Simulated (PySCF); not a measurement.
Al(H)2(Cl)(HOMe) (CH6AlClO), SMILES CO.[AlH2][Cl] (of its parts, which are bonded in the computed structure), neutral, multiplicity 1. Atoms are numbered in the order given.

```xyz
10

Al     1.0569     0.1614     0.3534
H      1.0013     0.6130     1.8806
H      2.2890     0.5522    -0.5756
Cl     0.0595    -1.7045    -0.0363
C     -1.6569     1.4073    -0.0967
O     -0.2705     1.3581    -0.4854
H     -1.7850     2.0228     0.8065
H     -1.9439     0.3688     0.1091
H     -2.2572     1.7991    -0.9291
H      0.0497     2.2141    -0.8062
```

Geometry: r2SCAN-D4/def2-SVP. The structure was generated by enumeration; whether it is a known compound was not checked.

Method: PBE/def2-TZVP run with PySCF.

Atomic charges (e):

```json
[
 {"atom": "Al1", "Löwdin": "-0.41", "meta-Löwdin": "0.48", "IAO": "0.63", "Mulliken": "0.29"},
 {"atom": "H2", "Löwdin": "-0.12", "meta-Löwdin": "-0.17", "IAO": "-0.23", "Mulliken": "-0.14"},
 {"atom": "H3", "Löwdin": "-0.12", "meta-Löwdin": "-0.16", "IAO": "-0.22", "Mulliken": "-0.13"},
 {"atom": "Cl4", "Löwdin": "0.20", "meta-Löwdin": "-0.39", "IAO": "-0.41", "Mulliken": "-0.33"},
 {"atom": "C5", "Löwdin": "-0.31", "meta-Löwdin": "-0.14", "IAO": "-0.23", "Mulliken": "-0.22"},
 {"atom": "O6", "Löwdin": "0.19", "meta-Löwdin": "-0.41", "IAO": "-0.44", "Mulliken": "-0.27"},
 {"atom": "H7", "Löwdin": "0.12", "meta-Löwdin": "0.13", "IAO": "0.16", "Mulliken": "0.15"},
 {"atom": "H8", "Löwdin": "0.13", "meta-Löwdin": "0.16", "IAO": "0.19", "Mulliken": "0.16"},
 {"atom": "H9", "Löwdin": "0.12", "meta-Löwdin": "0.13", "IAO": "0.16", "Mulliken": "0.14"},
 {"atom": "H10", "Löwdin": "0.21", "meta-Löwdin": "0.37", "IAO": "0.39", "Mulliken": "0.34"}
]
```
